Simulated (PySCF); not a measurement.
All values below come from PBE-D3(BJ)/def2-TZVP // B3LYP-D3(BJ)/def2-SVP (PySCF). All species are isolated molecules in the gas phase. One relaxed conformer stands for a flexible species; it need not be the lowest. Excitations are Tamm–Dancoff values on a coarser integration grid. The basis has no diffuse functions, so Rydberg states are missing or too high.

Reference species (SMILES): `[F][Ge]([F])([F])[O]C` (neutral, multiplicity 1).

```json
{
 "S1 excitation (TDA)": "5.48 eV",
 "S1–T1 gap (TDA)": "0.37 eV",
 "S1 oscillator strength": "0.005",
 "HOMO–LUMO gap": "5.30 eV"
}
```

Changed species: `C[O][Ge]([O]C)([O]C)[O]C` (4 of 4 F replaced by OCH3; the reference has 1 of 4 F replaced by OCH3).

Task: What does the change do to the S1 excitation (TDA), S1–T1 gap (TDA), S1 oscillator strength and HOMO–LUMO gap?

Result: the S1 excitation (TDA) rises by 0.21 eV, to 5.69 eV; the S1–T1 gap (TDA) drops by 0.05 eV, to 0.32 eV; the S1 oscillator strength hardly moves; the HOMO–LUMO gap goes up by 0.23 eV, to 5.53 eV.
